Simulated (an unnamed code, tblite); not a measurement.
Removing and adding an electron: W(CNMe)(CO)5 (C₇H₃NO₅W). The state is a singlet with charge 0. Geometry: r2SCAN-D4/def2-SVP. The unnamed code, gas phase; energy differences of separate SCF runs; the oxidised species was run as a doublet alone; the reduced species was run as a doublet alone.

Cartesian coordinates in Å:
```
W 0.592 0.489 0.910
C -0.466 -0.386 -0.715
N -1.051 -0.870 -1.615
C -1.751 -1.447 -2.689
H -1.044 -1.831 -3.441
H -2.402 -0.698 -3.166
H -2.375 -2.281 -2.332
C 1.613 1.335 2.478
O 2.187 1.809 3.359
C 1.455 1.845 -0.394
O 1.936 2.599 -1.119
C -0.279 -0.873 2.199
O -0.763 -1.632 2.918
C 2.160 -0.821 0.584
O 3.032 -1.550 0.403
C -0.983 1.793 1.222
O -1.860 2.518 1.396
```

In the def2 sets W takes a core potential; there is no spin–orbit coupling. The xTB rows come from tblite. HOMO above LUMO, or a gap near zero within one spin, warns that the state may not be the lowest or that an electron is smeared out.

| level | −HOMO (eV) | vertical IE (eV) | −LUMO (eV) | vertical EA (eV) | HOMO–LUMO gap (eV) | IE − EA (eV) | remarks |
| --- | --- | --- | --- | --- | --- | --- | --- |
| GFN1-xTB | 11.76 | 14.13 | 8.80 | 6.39 | 2.96 | 7.73 | – |
| GFN2-xTB | 9.81 | 12.18 | 7.52 | 5.13 | 2.29 | 7.05 | – |
| PBE-D4/def2-TZVP | 5.60 | 7.94 | 2.37 | 0.17 | 3.24 | 7.76 | HOMO above zero (-1 doublet), gap within one spin near zero (+1 doublet), gap within one spin near zero (-1 doublet) |
| r2SCAN-D4/def2-TZVP | 5.76 | 7.94 | 2.28 | 0.15 | 3.49 | 7.79 | HOMO above zero (-1 doublet) |
| PBE0-D4/def2-TZVP | 6.41 | 7.88 | 1.53 | 0.05 | 4.88 | 7.83 | HOMO above zero (-1 doublet) |

   A HOMO above zero means that the electron is unbound at that level or that self-interaction error raises the level; the energy of removing that electron tells which. Raw xTB energy differences between charge states are shifted by several eV; the methods need an empirical correction for them. Sets without diffuse functions give affinities that are too small.

Wall times with 17 atoms in the input: PBE-D4/def2-TZVP single point in the unnamed code (3 runs), 15 s to 2.8 min each on 4 threads; r2SCAN-D4/def2-TZVP single point in the unnamed code (3 runs), 23 s to 3.1 min each on 4 threads; PBE0-D4/def2-TZVP single point in the unnamed code (3 runs), 27 s to 2.4 min each on 4 threads. They ran on Arm Neoverse V2. The times give a sense of scale, and aren't a controlled comparison. The hosts were shared with other jobs. The unnamed code was a development build.
